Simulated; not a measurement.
Basis sets compared for Ir2(CO)8 unbridged (Ir2C8O8). Total charge 0; singlet. Geometry PBE-D4/def2-SVP. The program on 2 threads of AMD EPYC 7R13 on a shared host and a share (18 GiB) of an NVIDIA H100 80GB HBM3; times are rough, and most runs start from earlier orbitals.

```xyz
18

C    -0.9295   -2.5782   -0.9924
C    -1.3059    0.1739   -1.7232
C     1.3446   -0.6010   -2.5147
C     1.4876   -1.5684    0.1862
C     1.0308    0.8142    2.6013
C    -1.4450    2.3643    0.9054
C     1.1927    1.8107   -0.0877
C    -1.3754   -0.4149    1.6261
Ir    0.1253   -0.9603   -1.0590
Ir   -0.1254    0.9608    1.0596
O    -1.5220   -3.5735   -1.0341
O    -2.1616    0.8221   -2.1592
O     2.0496   -0.4679   -3.4251
O     2.3107   -1.9669    0.8977
O     1.6816    0.8018    3.5603
O    -2.2075    3.2371    0.8963
O     1.9803    2.3547   -0.7404
O    -2.1310   -1.2083    2.0031
```

In the def2 sets Ir takes a core potential; there is no spin–orbit coupling. Single mean-field runs in def2-TZVP are fitted with def2-universal-jkfit.

Binding counts from free atoms (C triplet, Ir quartet, O triplet) in the same basis, without a counterpoise term.

| level | functions | energy (Eh) | HOMO (eV) | LUMO (eV) | binding per atom (eV) | wall time |
| --- | --- | --- | --- | --- | --- | --- |
| PBE-D4/def2-SVP | 288 | -1114.1115 | -5.83 | -3.14 | 6.42 | 3.3 s |
| PBE0-D4/def2-SVP | 288 | -1113.8974 | -6.69 | -2.38 | 6.00 | 2.6 s |

(1) Estimate the rows for PBE-D4/def2-TZVP (with forces), PBE0-D4/def2-TZVP.

## Answers

(1) 
| level | functions | energy (Eh) | HOMO (eV) | LUMO (eV) | binding per atom (eV) | wall time |
| --- | --- | --- | --- | --- | --- | --- |
| PBE-D4/def2-TZVP (with forces) | 576 | -1115.2042 | -6.04 | -3.32 | 6.36 | 4.6 s |
| PBE0-D4/def2-TZVP | 576 | -1114.9956 | -6.85 | -2.48 | 5.97 | 3.7 s |
